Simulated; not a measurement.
Reactions of Cl₃H₃OSi₂, SMILES `[SiH3]O[Si](Cl)(Cl)Cl`.

Program: an electronic-structure code. Geometries: PBE0-D4/def2-TZVP. ΔE: electronic, gas phase. CBS: MP2 limit from def2 TZ/QZ plus the TZ coupled-cluster correction, frozen cores. This one scheme is used for every species. Functionals use def2-TZVPP. Open shells (•) are unrestricted, without spin–orbit coupling. def2 core potentials past Kr. For Br, Ge, I outer-core shells are correlated without core-valence functions, which leaves a few kJ/mol of doubt a bond. Scalar relativity is left out up to krypton. Each species was taken in one conformer, which may not be the lowest.

| reaction | CCSD(T)/CBS(def2) (kJ/mol) |
| --- | --- |
| `[SiH3]O[Si](Cl)(Cl)Cl` → `[O][Si](Cl)(Cl)Cl`• + `[SiH3]`• | 582 |
| `[SiH3]O[Si](Cl)(Cl)Cl` + `S[SiH2]Cl` → `Cl[SiH2]S[Si](Cl)(Cl)Cl` + silanol | 65 |
| `[SiH3]O[Si](Cl)(Cl)Cl` + `[OH][GeH]` → `[SiH3][O][GeH]` + `O[Si](Cl)(Cl)Cl` | 14 |
| `[SiH3]O[Si](Cl)(Cl)Cl` + `CC(C)N` → `CC(C)N[Si](Cl)(Cl)Cl` + silanol | ? |
| `[SiH3]O[Si](Cl)(Cl)Cl` + `BNC=C` → `BN([SiH3])C=C` + `O[Si](Cl)(Cl)Cl` | 73 |
| `[SiH3]O[Si](Cl)(Cl)Cl` + `C=CBr` → trichlorosilane + `[SiH3]O/C=C\Br` | 199 |
| `[SiH3]O[Si](Cl)(Cl)Cl` + `OB(O)O` → `OB(O)O[Si](Cl)(Cl)Cl` + silanol | ? |
| `[SiH3]O[Si](Cl)(Cl)Cl` + `OC1=CS1` → `[SiH3]OC1=CS1` + `O[Si](Cl)(Cl)Cl` | 13 |
| `[SiH3]O[Si](Cl)(Cl)Cl` → `O[Si](Cl)(Cl)Cl` + `[SiH2]` | 342 |
| `[SiH3]O[Si](Cl)(Cl)Cl` + HI → `Cl[Si](Cl)(Cl)I` + silanol | ? |

Problem. Fill in the missing values. (Best estimate.)

Solution. The program gave: `[SiH3]O[Si](Cl)(Cl)Cl` + `CC(C)N` → `CC(C)N[Si](Cl)(Cl)Cl` + silanol: +50.9 kJ/mol; `[SiH3]O[Si](Cl)(Cl)Cl` + `OB(O)O` → `OB(O)O[Si](Cl)(Cl)Cl` + silanol: +21.4 kJ/mol; `[SiH3]O[Si](Cl)(Cl)Cl` + HI → `Cl[Si](Cl)(Cl)I` + silanol: +51.6 kJ/mol.

Largest T1 diagnostic: 0.016, for `[OH][GeH]`.

Wall-clock times of runs on species here (2 to 16 atoms): PBE0-D4/def2-TZVPP single point (23 runs), 0.25 to 9 s each on 2 to 4 threads, plus one NVIDIA H100 GPU for 5 of the runs; PBE0-D4/def2-TZVP vibrational analysis (17 runs), 0.9 s to 2.7 min each on 2 to 4 threads, plus one NVIDIA H100 GPU for 2 of the runs. They ran on various AMD EPYC, Arm Neoverse and Intel Xeon processors (where recorded). Some hosts and some GPUs were shared, and the program was a development build.
